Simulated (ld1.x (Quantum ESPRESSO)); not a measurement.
Pseudopotential generation for Fr: TM, PBEsol, scalar-relativistic.

Fr (Z = 87), norm-conserving Troullier–Martins (Kleinman–Bylander form), made with ld1.x (Quantum ESPRESSO) 7.5 (PBEsol, scalar-relativistic). Core [Xe] 4f14 5d10, reference 6s2 6p6 6d0 7s0 7p1. Waves: 6s (bound): rc 1.65 bohr; 6p (bound): rc 2.05 bohr; 6d (bound, empty): rc 3.65 bohr. Local part: the d channel. Core correction: Bessel-smoothed model core inside 1.05 bohr.

Occupied shells without a wave of their own: 7p. They enter only through the test configuration that unscreens the potential, and ld1.x also counts them in the model core charge.

All-electron outer shells of the reference configuration (PBEsol, scalar-relativistic, ld1.x):

| shell | level (eV) | outermost node (bohr) | outermost maximum (bohr) |
| --- | --- | --- | --- |
| 5p | -145.02 | 0.44 | 0.79 |
| 5d | -59.13 | 0.47 | 0.90 |
| 6s | -30.05 | 0.88 | 1.58 |
| 6p | -13.71 | 1.01 | 1.93 |
| 7s | -2.88 | 2.11 | 4.41 |
| 7p | -1.26 | 2.77 | 7.18 |
| 6d | -0.99 | 1.28 | 3.57 |

(1) Estimate the cutoffs (Ry, on a coarse ladder) from which the occupation-weighted sum of valence levels, in a spherical-Bessel basis at the reference potential, stays within 10 and 1 mRy of its value at 400 Ry.

(2) What does a ghost test show?

(3) Which valence shell sets the plane-wave cutoff?

(4) Tests: 6s2 6p6 6d0 7s1 7p0; 6s2 6p6 6d0 7s0 7p0; 6s2 6p6 6d0 7s0.5 7p0; 6s2 6p6 6d0.5 7s0.5 7p0; 6s2 6p5 6d0 7s1 7p0; 6s2 6p6 6d1 7s0 7p0; 6s1 6p6 6d0 7s1 7p0. Which has the largest error in its energy relative to the reference configuration, and how large is it?

Results:

(1) 40 Ry and 70 Ry.

(2) No extra level below or beside the all-electron valence levels (s, p, d, f tested).

(3) 6s: its level needs 50 Ry to come within 1 mRy, against 35 Ry for 6p.

(4) 6s1 6p6 6d0 7s1 7p0, with +334 meV (all-electron minus pseudo) on +31.80 eV.

ld1.x takes every shell without a wave as core, so the model core holds the 7p electrons as well and exchange and correlation see them twice. This cancels in the reference configuration, but the file is broken for other ones, and its errors say nothing about a proper core correction.

Timing: the calculation behind this took 2.5 s of wall time on one thread (processor not recorded).
